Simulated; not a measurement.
System: SF, net charge -1, singlet state. 
Geometry from a B3LYP-D3(BJ)/def2-TZVP optimisation:
```
F
S 1 1.7464
```
Charge -1, spin multiplicity 1.

Basis-set convergence of Hartree-Fock and CCSD correlation energies (hartree) with the program. Frozen core in correlated methods unless marked; unrestricted references for open shells; no spin-orbit coupling. No relativistic terms.

```
basis        functions       E(HF)  E(corr, CCSD)
-----------  ---------  ----------  -------------
def2-SVPD           50  -496.76011       -0.35802
def2-TZVPPD         91  -497.01119       -0.45153
def2-QZVPPD        145  (withheld)     (withheld)
```

### Question
Complete the blanks.

### Answer

- def2-QZVPPD, E(HF): -497.02594
- def2-QZVPPD, E(corr, CCSD): -0.48681
